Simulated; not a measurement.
Sm3+, 59 electrons, occupied as [Kr] 4d10 4f5 5s2 5p5.75 5d0.25 (fractional occupations, a model configuration).

Calculated with a radial shooting solver on a logarithmic mesh with Libxc functionals: Dirac Kohn-Sham, BLYP, spin-unpolarised, spherical densities, point nucleus; open shells fill j = l - 1/2 first.

Energy parts (hartree):
| part | energy |
|---|---|
| total | -10433.6516 |
| kinetic | 11315.5218 |
| electron-nucleus | -25499.1328 |
| Hartree | 3986.1472 |
| exchange-correlation | -236.1878 |

Orbitals (lengths in bohr, moments of r in powers of bohr; r(max) is where P^2 peaks):
orbital,occ.,eigenvalue (hartree),<r^2>,<r^4>,r(max),small-component weight
1s1/2,2,-1715.117,0.0007047,1.317e-06,0.01449,5.31e-02
2s1/2,2,-281.1021,0.01105,0.0002113,0.08231,1.17e-02
2p1/2,2,-266.5021,0.008047,0.0001314,0.06236,1.17e-02
2p3/2,4,-244.3397,0.009290,0.0001695,0.06799,1.09e-02
3s1/2,2,-62.50519,0.07419,0.008332,0.2339,3.66e-03
3p1/2,2,-56.22469,0.06936,0.007631,0.2209,3.60e-03
3p3/2,4,-51.73868,0.07657,0.009237,0.2329,3.37e-03
3d3/2,4,-40.84687,0.06159,0.006801,0.1857,3.25e-03
3d5/2,6,-39.87269,0.06361,0.007216,0.1891,3.19e-03
4s1/2,2,-13.34850,0.3778,0.2076,0.5394,1.15e-03
4p1/2,2,-10.93975,0.3992,0.2385,0.5451,1.08e-03
4p3/2,4,-9.94969,0.4387,0.2879,0.5707,1.00e-03
4d3/2,4,-5.98433,0.5086,0.4207,0.5819,8.46e-04
4d5/2,6,-5.80674,0.5242,0.4470,0.5902,8.25e-04
4f5/2,5,-1.21221,1.044,2.766,0.6025,4.77e-04
4f7/2,0,-1.19010,1.069,2.912,0.6073,4.70e-04
5s1/2,2,-2.61845,2.124,6.596,1.245,2.56e-04
5p1/2,2,-1.94571,2.636,10.48,1.353,2.07e-04
5p3/2,3.75,-1.80035,2.923,12.88,1.423,1.88e-04
5d3/2,0.25,-0.91606,5.580,50.14,1.845,9.93e-05
5d5/2,0,-0.90151,5.749,53.11,1.876,9.64e-05
6s1/2,0,-0.82435,11.32,179.1,2.977,5.67e-05
6p1/2,0,-0.65640,14.72,304.5,3.392,4.61e-05
6p3/2,0,-0.62923,15.83,351.7,3.529,4.39e-05

The highest occupied level is 5d3/2 at -24.927 eV. The configuration is held as typed, so some empty levels lie below it. The density falls to 0.001 e/bohr^3 at r = 3.39 bohr.

The run behind this needed 0.19 s of wall time on one thread (processor not recorded).
